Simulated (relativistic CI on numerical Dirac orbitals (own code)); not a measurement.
## Electric-dipole lines of Ts LXXVII

These numbers are calculated, not measured: Dirac-Coulomb-Breit CI, orbitals from a KLI potential per configuration, QED by a radiative potential, unscaled Slater integrals (own radial code, finite nucleus).

Configuration list (outside the closed core [Ar] 3d10): 4s2 4p6 4d5, 4s2 4p6 4d4 4f, 4s2 4p5 4d6, 4s 4p6 4d5 4f, 4p6 4d7, 4p5 4d8, 4s2 4p6 4d3 5s2, 4s2 4p6 4d2 4f 5s2, 4s 4p6 4d3 4f 5s2. Double excitations out of closed p, d and f shells are left out; levels of such configurations are missing from the list, as are those of other unlisted configurations, and high levels can miss mixing partners.

```csv
λ vac (nm),Lower,Upper,A (s⁻¹),E lower (Ry),E upper (Ry)
1.9093,4s2 4p6 4d5 2D_5/2 [1],4s2 4p6 4d4 4f 2D°_5/2 [72],1.97e+13,0.0000,47.7286
1.9154,4s2 4p6 4d5 6S_5/2 [2],4s2 4p6 4d4 4f 4P°_3/2 [192],9.24e+12,13.5258,61.1008
1.9169,4s2 4p6 4d5 2D_5/2 [1],4s2 4p6 4d4 4f 2D°_3/2 [70],1.70e+13,0.0000,47.5378
1.9317,4s2 4p6 4d5 6S_5/2 [2],4s2 4p6 4d4 4f 6P°_5/2 [184],1.22e+13,13.5258,60.7007
1.9360,4s2 4p6 4d5 6S_5/2 [2],4s2 4p6 4d4 4f 4D°_7/2 [183],5.02e+12,13.5258,60.5962
1.9366,4s2 4p6 4d5 2H_11/2 [4],4s2 4p6 4d4 4f 6F°_11/2 [196],2.43e+12,14.2441,61.2994
1.9461,4s2 4p6 4d5 2D_5/2 [1],4s2 4p6 4d4 4f 2F°_7/2 [66],1.43e+13,0.0000,46.8244
1.9521,4s2 4p6 4d5 4D_3/2 [5],4s2 4p6 4d4 4f 2F°_5/2 [191],9.09e+12,14.2779,60.9585
1.9621,4s2 4p6 4d5 4G_7/2 [3],4s2 4p6 4d4 4f 4D°_7/2 [183],6.25e+12,14.1517,60.5962
1.9712,4s2 4p6 4d5 2H_11/2 [4],4s2 4p6 4d4 4f 2I°_13/2 [182],1.18e+13,14.2441,60.4723
1.9717,4s2 4p6 4d5 4G_7/2 [3],4s2 4p6 4d4 4f 2G°_9/2 [180],5.47e+12,14.1517,60.3693
1.9753,4s2 4p6 4d5 2H_11/2 [4],4s2 4p6 4d4 4f 2H°_11/2 [181],2.75e+12,14.2441,60.3761
1.9756,4s2 4p6 4d5 2H_11/2 [4],4s2 4p6 4d4 4f 2G°_9/2 [180],3.91e+12,14.2441,60.3693
1.9781,4s2 4p6 4d5 2D_5/2 [7],4s2 4p6 4d4 4f 2F°_7/2 [189],6.58e+12,14.8354,60.9031
1.9804,4s2 4p6 4d5 2G_9/2 [6],4s2 4p6 4d4 4f 4D°_7/2 [183],3.25e+12,14.5813,60.5962
1.9899,4s2 4p6 4d5 2G_9/2 [6],4s2 4p6 4d4 4f 2H°_11/2 [181],6.68e+12,14.5813,60.3761
2.0564,4s2 4p6 4d5 6S_5/2 [2],4s2 4p6 4d4 4f 4D°_7/2 [162],2.61e+12,13.5258,57.8399
2.0718,4s2 4p6 4d5 2H_11/2 [4],4s2 4p6 4d4 4f 2G°_9/2 [165],2.28e+12,14.2441,58.2279
2.6318,4s2 4p6 4d5 2G_9/2 [6],4s2 4p6 4d4 4f 2H°_11/2 [84],1.18e+12,14.5813,49.2068
2.6495,4s2 4p6 4d5 2H_11/2 [4],4s2 4p6 4d4 4f 2I°_13/2 [80],1.21e+12,14.2441,48.6386
```

Terms are leading LS components. Brackets give the number of a level in order of energy, since labels repeat. The list gives strong lines, with weight on those to low levels, without lines whose two gauges differ by over a factor of 2.5, among the lowest 200 of 1946 levels, so that lines to higher ones, which can be the strongest, are missing. Levels whose partners in the same complex of configurations lie outside the list can be far off, and so can their lines. Rates are taken at the computed energies, electric ones in the length gauge.

At this charge energies of transitions that change n are usually good to better than 1 %, and those within a shell (Δn = 0) to a few per cent.

LS names give the leading component of a level, which can be under half, so a name can repeat, a term be missing and a line seem to break the LS rules.

Timing: the calculation behind this took 1.9 s on one thread of AMD EPYC 7R43 (Zen 3). The host was shared with other jobs.
